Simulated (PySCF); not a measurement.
def2 core potentials replace the inner electrons of Sn.

Excitations are Tamm–Dancoff values on a coarser integration grid. The basis has no diffuse functions, so Rydberg states are missing or too high.

Cartesian coordinates (Å):
```xyz
30

Sn     1.3439     1.5251     1.1025
Sn     1.3962    -0.8927    -1.2946
Sn    -1.2087     1.2890    -1.1393
Sn    -0.8311    -1.0836     1.2790
O      2.3752     0.4388    -0.1980
O     -0.0349     2.4192    -0.0087
O      0.3475     0.2096     2.2102
O     -2.0314     0.0234     0.1460
O      0.3831    -2.0004     0.0083
O      0.0240     0.1829    -2.2378
C      2.4657     2.7739     2.3761
C      2.3849     2.5862     3.6950
H      3.0969     3.5577     1.9451
H      1.7564     1.8024     4.1319
H      2.9502     3.2120     4.3959
C      2.5750    -2.1674    -2.4890
C      2.5227    -3.4825    -2.2684
H      3.2141    -1.7412    -3.2690
H      1.8859    -3.9144    -1.4885
H      3.1196    -4.1850    -2.8623
C     -2.5300     2.3095    -2.4253
C     -2.4205     2.1177    -3.7414
H     -3.2838     2.9826    -2.0040
H     -1.6677     1.4460    -4.1684
H     -3.0842     2.6281    -4.4497
C     -2.0200    -2.3244     2.4991
C     -3.3475    -2.2540     2.3811
H     -1.5424    -3.0072     3.2092
H     -3.8302    -1.5724     1.6723
H     -4.0090    -2.8790     2.9927
```
Charge 0, spin multiplicity 1.

Question: What is the computed S1 excitation (TDA), dipole moment and total energy (ωB97X-D3(BJ)/def2-SVP // PBE0-D3(BJ)/def2-SVP run with PySCF)?

Answer: 
- S1 excitation (TDA) = 5.81 eV
- dipole moment = 0.59 D
- total energy = -1620.6668 Ha
